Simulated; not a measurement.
The rhodium ion Rh3+, 42 electrons, occupied as [Kr] 4d4 4f2 (not the ground configuration). Method: scalar-relativistic Kohn-Sham, LDA (Slater exchange, Perdew-Wang correlation), spin-polarised, spherical densities, finite nucleus; open shells are filled with parallel spins first (spin-orbit coupling, left out, can overturn this in heavy ions); Fermi nuclear charge, rms radius 4.4945 fm; computed with a radial shooting solver on a logarithmic mesh with Libxc functionals.

Local quantities along the radius. ELF = 1/(1 + alpha^2) is the electron localisation function; alpha = (tau - tau_W)/tau_unif compares the Pauli kinetic energy density with that of the uniform gas (summed over spins); s = |grad rho|/(2 (3 pi^2)^(1/3) rho^(4/3)) is the reduced gradient; 4 pi r^2 rho is in e/bohr; r v_xc is r times the local exchange-correlation potential of spin up (hartree bohr). tau is taken from the large components.

r (bohr)	ELF	alpha	s	4 pi r^2 rho	r v_xc
0.001115	1.000	0.02238	0.7023	1.289	-0.04800
0.001287	1.000	0.02226	0.6602	1.665	-0.05486
0.001499	1.000	0.02229	0.6224	2.178	-0.06311
0.001731	1.000	0.02246	0.5922	2.799	-0.07200
0.002015	0.999	0.02283	0.5656	3.636	-0.08265
0.002327	0.999	0.02336	0.5449	4.641	-0.09406
0.002688	0.999	0.02412	0.5281	5.897	-0.1069
0.003129	0.999	0.02520	0.5143	7.552	-0.1221
0.003613	0.999	0.02655	0.5047	9.489	-0.1383
0.004207	0.999	0.02841	0.4980	11.99	-0.1573
0.004858	0.999	0.03070	0.4948	14.84	-0.1772
0.00561	0.999	0.03367	0.4947	18.20	-0.1990
0.006531	0.999	0.03777	0.4979	22.33	-0.2241
0.007543	0.998	0.04292	0.5043	26.77	-0.2499
0.008781	0.997	0.05026	0.5148	31.93	-0.2788
0.01014	0.996	0.05980	0.5285	37.11	-0.3076
0.01171	0.995	0.07309	0.5463	42.36	-0.3374
0.01363	0.991	0.09332	0.5698	47.62	-0.3691
0.01575	0.985	0.1217	0.5969	51.93	-0.3988
0.01833	0.973	0.1675	0.6303	55.32	-0.4287
0.02117	0.948	0.2353	0.6653	57.06	-0.4547
0.02445	0.895	0.3418	0.7002	57.18	-0.4777
0.02846	0.788	0.5194	0.7288	55.66	-0.4984
0.03287	0.627	0.7705	0.7337	53.19	-0.5155
0.03827	0.448	1.110	0.6939	50.50	-0.5335
0.0442	0.339	1.397	0.6006	49.07	-0.5550
0.05104	0.313	1.481	0.4703	49.83	-0.5858
0.05942	0.376	1.287	0.3480	53.57	-0.6318
0.06862	0.505	0.9891	0.2906	59.43	-0.6868
0.07989	0.652	0.7305	0.2960	66.28	-0.7499
0.09226	0.741	0.5915	0.3444	70.93	-0.8057
0.1066	0.765	0.5543	0.4160	71.54	-0.8491
0.124	0.712	0.6364	0.4984	66.94	-0.8758
0.1433	0.568	0.8728	0.5537	59.07	-0.8842
0.1654	0.384	1.267	0.5341	51.18	-0.8879
0.1926	0.294	1.548	0.3979	46.80	-0.9101
0.2224	0.360	1.332	0.2539	48.04	-0.9654
0.259	0.549	0.9056	0.2129	52.97	-1.050
0.2991	0.706	0.6457	0.2710	56.41	-1.125
0.3454	0.772	0.5434	0.3795	54.42	-1.168
0.4021	0.752	0.5748	0.5283	45.41	-1.160
0.4643	0.614	0.7926	0.6853	33.32	-1.103
0.5406	0.336	1.406	0.7771	22.00	-1.022
0.6243	0.194	2.041	0.6200	15.93	-0.9825
0.721	0.283	1.593	0.3518	14.34	-1.020
0.8394	0.585	0.8425	0.2941	14.78	-1.106
0.9694	0.754	0.5714	0.3983	14.49	-1.171
1.128	0.768	0.5496	0.5675	12.28	-1.190
1.303	0.687	0.6754	0.7618	9.038	-1.154
1.505	0.516	0.9694	0.9881	5.834	-1.076
1.752	0.284	1.589	1.234	3.320	-0.9700
2.024	0.129	2.603	1.382	1.895	-0.8707
2.356	0.062	3.880	1.329	1.135	-0.7923
2.721	0.045	4.628	1.177	0.7974	-0.7512
3.142	0.040	4.901	1.163	0.6079	-0.7280
3.658	0.035	5.274	1.397	0.4450	-0.6977
4.224	0.025	6.190	1.874	0.2956	-0.6467
4.918	0.014	8.380	2.766	0.1596	-0.5638
5.68	0.006	12.99	4.274	0.07145	-0.4624
6.559	0.002	23.88	7.103	0.02480	-0.3507
7.636	0.000	56.18	13.33	0.005903	-0.2373
8.819	0.000	159.1	26.85	0.001073	-0.1470
10.27	0.000	629.9	64.06	0.0001170	-0.07744

On this mesh the ELF has minima near r = 0.051, 0.19, 0.62 bohr, which separate the shells, and maxima near 0.11 (0.76), 0.35 (0.77), 1.1 (0.77).

Cost: the run behind this took 0.24 s of wall time on one thread of Arm Neoverse N1. The host was shared with other jobs, which can slow a run.
